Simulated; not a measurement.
Values are calculated unless marked as measured or tabulated.
Problem. Ionisation of neutral thorium, [Rn] 6d2 7s2, to [Rn] 6d1 7s2 as the strength of local exchange is varied. Level of theory: Dirac Kohn-Sham, Slater X-alpha exchange (alpha = 2/3 is LDA exchange), no correlation, spin-unpolarised, spherical densities, finite nucleus; open shells fill j = l - 1/2 first; Fermi nuclear charge, rms radius 5.7848 fm (a radial shooting solver on a logarithmic mesh with Libxc functionals).

alpha  E(Th) (hartree)  exchange (hartree)  IE (eV)  -e of the level emptied (eV)  <r> of it (bohr)
0.567      -26434.0878           -370.0774    4.740                 1.790 (6d3/2)             3.299
0.613      -26464.1288           -400.5557    5.092                 2.073 (6d3/2)             3.228
0.633      -26477.2007           -413.8283    5.249                 2.201 (6d3/2)             3.199
0.667      -26499.4378           -436.4213    5.521                 2.424 (6d3/2)             3.152
1.015      -26728.1105           -669.8030    8.641                 5.102 (6d3/2)             2.778
1.017      -26729.4303           -671.1555    8.661                 5.119 (6d3/2)             2.776
?          -26474.5858           -411.1728    5.218                 2.175 (6d3/2)             3.205

Which alpha was used in the last row?

Solution. alpha = 0.629. NIST Atomic Spectra Database: 6.307 eV (measured). The Delta-SCF value meets it near alpha = 0.75. Spin polarisation and multiplet splitting are left out, so open shells lie too high by an amount that depends on their filling.

Beside tabulated values, note that spin-unpolarised runs miss the spin-polarisation part of the exchange energy of open shells.

Run times: 14 timed runs behind this took 0.16 to 0.17 s of wall time each (median 0.17 s), on one thread (processor not recorded).
